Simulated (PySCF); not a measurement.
Ligand exchange on a metal centre used in film growth or etching (Ti OCH3-SH). Isolated molecules, 0 K electronic values unless said otherwise. One relaxed conformer stands for each flexible species; it need not be the lowest.

Level of theory: TPSSh-D3(BJ)/def2-TZVP // BP86-D3(BJ)/def2-SVP run with PySCF. 

```csv
species,HOMO (eV),charge on the central atom (Mulliken) (e),LUMO (eV)
0 of 4 OCH3 replaced by SH ([Ti(OCH3)4]),-6.71,1.57,-1.35
2 of 4 OCH3 replaced by SH ([Ti(OCH3)2(SH)2]),-6.33,1.21,-2.40
3 of 4 OCH3 replaced by SH,-6.81,0.98,-3.06
4 of 4 OCH3 replaced by SH ([Ti(SH)4]),…,…,…
```

Complete the blanks.


- 4 of 4 OCH3 replaced by SH ([Ti(SH)4]), HOMO (eV): -7.28
- 4 of 4 OCH3 replaced by SH ([Ti(SH)4]), charge on the central atom (Mulliken) (e): 0.69
- 4 of 4 OCH3 replaced by SH ([Ti(SH)4]), LUMO (eV): -3.52
